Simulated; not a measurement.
Ionisation of the lawrencium ion Lr+, [Rn] 5f14 7s2, to [Rn] 5f14 7s1 as the strength of local exchange is varied. All-electron calculation, scalar-relativistic Kohn-Sham, Slater X-alpha exchange (alpha = 2/3 is LDA exchange), no correlation, spin-polarised, spherical densities, point nucleus. Program: a radial shooting solver on a logarithmic mesh with Libxc functionals.

| alpha | E(Lr+) (hartree) | exchange (hartree) | IE (eV) | -e of the level emptied (eV) | <r> of it (bohr) |
|---|---|---|---|---|---|
| 0.66 | -37514.2377 | -547.8726 | 13.668 | 10.679 (7s) | 3.199 |
| 0.667 | -37520.1106 | -553.7751 | 13.716 | 10.730 (7s) | 3.194 |
| 0.697 | -37545.2908 | -579.0933 | 13.921 | 10.947 (7s) | 3.174 |
| 0.698 | -37546.1304 | -579.9378 | 13.928 | 10.954 (7s) | 3.174 |
| 0.735 | -37577.2114 | -611.2134 | 14.183 | 11.225 (7s) | 3.149 |
| 0.925 | -37737.2445 | -772.6594 | 15.531 | 12.665 (7s) | 3.031 |
| 0.926 | -37738.0887 | -773.5128 | 15.538 | 12.673 (7s) | 3.031 |
| 0.979 | -37782.8583 | -818.8008 | 15.925 | 13.088 (7s) | 3.000 |

NIST Atomic Spectra Database: 14.54 +/- 0.04 eV (theoretical). The Delta-SCF value meets it near alpha = 0.79.

Beside tabulated values, note that scalar-relativistic runs lack spin-orbit coupling.

Timing: 16 timed runs behind this needed 0.39 to 0.42 s of wall time each (median 0.4 s), on one thread (processor not recorded).
